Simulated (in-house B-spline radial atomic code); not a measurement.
Checks on a self-consistent run for At³⁺, [Xe] 4f14 5d10 6s1 (6p1/2)2 (9g7/2)1. Computed with an all-electron radial atomic-structure program (B-spline basis): Dirac-Hartree-Fock, average of the jj configuration, Fermi nucleus of rms radius 5.53912 fm.

```csv
orbital,q,ε (Eh),<1/r>,<r²>,small-component weight
1s1/2,2,-3543.60874,107.136,0.000325271,0.10609
2s1/2,2,-649.38931,26.6752,0.00485158,0.024652
2p1/2,2,-623.43933,26.583,0.00340416,0.024716
2p3/2,4,-527.75193,20.7912,0.00457681,0.021518
3s1/2,2,-162.36850,9.77912,0.031329,0.0083682
3p1/2,2,-150.68487,9.67561,0.0284413,0.0083018
3p3/2,4,-128.85220,8.16176,0.0346605,0.0073815
3d3/2,4,-110.04073,8.04343,0.0263818,0.0072373
3d5/2,6,-105.48961,7.71457,0.0280604,0.0069933
4s1/2,2,-40.92936,4.15051,0.148713,0.0029029
4p1/2,2,-35.77426,4.04004,0.150268,0.0028066
4p3/2,4,-30.24433,3.53779,0.178933,0.0024793
4d3/2,4,-21.87837,3.34213,0.183536,0.0022684
4d5/2,6,-20.83634,3.22792,0.193295,0.0021792
4f5/2,6,-9.87125,2.90767,0.202599,0.0018141
4f7/2,8,-9.62457,2.86452,0.208105,0.0017776
5s1/2,2,-9.33122,1.73525,0.71084,0.00079388
5p1/2,2,-7.42250,1.62677,0.793356,0.00071721
5p3/2,4,-6.27808,1.44507,0.954019,0.00061086
5d3/2,4,-3.42624,1.20384,1.34895,0.000442
5d5/2,6,-3.26080,1.16726,1.41417,0.00042065
6s1/2,1,-2.29261,0.710749,3.74322,0.00017571
6p1/2,2,-1.75940,0.618199,4.7947,0.00013363
9g7/2,1,-0.09940,0.0504161,862.181,2.7454e-06
```

Electron-electron repulsion V_ee = 8226.6864 hartree.

Problem. What total energy follows from the eigenvalues?

Solution. The eigenvalues count the repulsion twice, so E = Σqε - V_ee = -14679.439 - 8226.686 = -22906.125 hartree; the run printed -22906.125.

Problem. Does the Dirac virial theorem hold?

Solution. For a point nucleus E = -2c²Σq·w, with w the small-component weight. Here Σq·w = 0.60956 and c = 137.0360, so the ratio E/(-2c²Σq·w) is 1.000546; the finite nucleus accounts for the departure from 1.

Problem. What diamagnetic shielding (Lamb formula) and susceptibility (Langevin formula) do the radii give?

Solution. σ = (α²/3)Σq<1/r> = 683.922/(3·137.036²) = 12140 ppm, and χ = -0.79199×10⁻⁶·Σq<r²> = -715.1×10⁻⁶ cm³/mol with Σq<r²> = 902.87 bohr². Both are non-relativistic formulas without the paramagnetism of open shells; for so heavy an element the full relativistic shielding is larger by tens of per cent and can be twice as large.

Timing: the run behind this took 4.9 s of wall time on one thread (processor not recorded).
